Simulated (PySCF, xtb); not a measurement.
C4H6ClF, SMILES C[C@@]1(F)[C@@H](C1)Cl.

Harmonic wavenumbers (cm⁻¹) from GFN2-xTB run with xtb 6.7.1 at its own minimum, in rising order: 145, 152, 182, 318, 375, 410, 501, 679, 733, 878, 918, 952, 973, 1053, 1056, 1096, 1107, 1185, 1235, 1370, 1398, 1441, 1464, 1480, 3029, 3037, 3049, 3066, 3093, 3116.

Question: What does B3LYP-D3(BJ)/def2-SVP in PySCF 2.14.0 give at its own minimum? (The exact figures need the calculation; the answer reports its results.)

Answer: 174, 181, 224, 327, 391, 438, 544, 678, 727, 842, 916, 952, 994, 1039, 1076, 1102, 1123, 1239, 1305, 1364, 1412, 1449, 1453, 1486, 3037, 3121, 3126, 3135, 3174, 3230. Paired by order, the mean absolute difference is 31 cm⁻¹ and the zero-point energies are 56.5 and 57.6 kcal/mol.
